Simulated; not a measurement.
A made-up structure of C$_{4}$H$_{3}$B, closed shell:

```
8
angstrom
B -0.5349 -0.4112 -1.2996
C -0.0936 0.2527 -0.0054
C 0.8889 0.1136 0.9605
C -0.1858 0.0497 1.9004
C -0.6320 1.1212 1.0356
H -1.3389 1.7840 1.4652
H -1.3543 -1.2768 -1.2602
H 1.9648 0.2116 1.0017
```

It is relaxed with PBE-D4/def2-SVP and then PBE0-D4/def2-TZVP. Atoms count as bonded within 1.22 times the sum of their covalent radii (H–H: 0.88 Å). The end point is not checked to be a true minimum.

Question: Does its bonding change? (A judgement: the text doesn't fix the answer.)

Answer: Computed: No: no bond forms or breaks.

Where it ends: The first stage lowers the energy by 2.30 eV in 11 steps. It ends as C₄H₃B ([BH][C]1[CH]2[C][CH]12):
```xyz
8
angstrom
B -0.7619 -0.5944 -1.0413
C -0.3221 0.0014 0.1145
C 0.7477 0.1149 1.1091
C 0.0805 0.3391 2.3462
C -0.6399 0.8791 1.2437
H -1.0113 1.8957 1.1455
H -1.1592 -1.1489 -1.9939
H 1.7805 0.3580 0.8744
```

Labels in which every atom is bracketed show which atoms are joined, not bond orders.

For scale, one of the runs: PBE0-D4/def2-TZVP relaxation, 173 basis functions, launched by `dft run in.yaml --threads 2 --pin off --events-out ev --progress --plain --max-ram 4352MiB`. Hardware: 2 CPU threads of an Arm Neoverse V1, shared host. Wall time about 31 s.
